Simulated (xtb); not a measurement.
System: SnI₄ (charge 0, singlet). SMILES: [I][Sn]([I])([I])[I]

Atoms: I1, Sn2, I3, I4, I5. Bonds: I1-Sn2, Sn2-I3, Sn2-I4, Sn2-I5.

Optimised bond lengths (Å) and angles (degrees) at several levels: GFN-FF with xtb; GFN1-xTB with xtb; GFN2-xTB with xtb.

| coordinate | GFN-FF | GFN1-xTB | GFN2-xTB |
|---|---|---|---|
| I1-Sn2 | 2.809 | 2.703 | [?] |
| Sn2-I3 | 2.809 | 2.703 | [?] |
| I1-Sn2-I3 | 109.5 | 109.5 | 109.5 |

Task: What belongs in the gaps?

Result: 
- I1-Sn2, GFN2-xTB: 2.741
- Sn2-I3, GFN2-xTB: 2.741
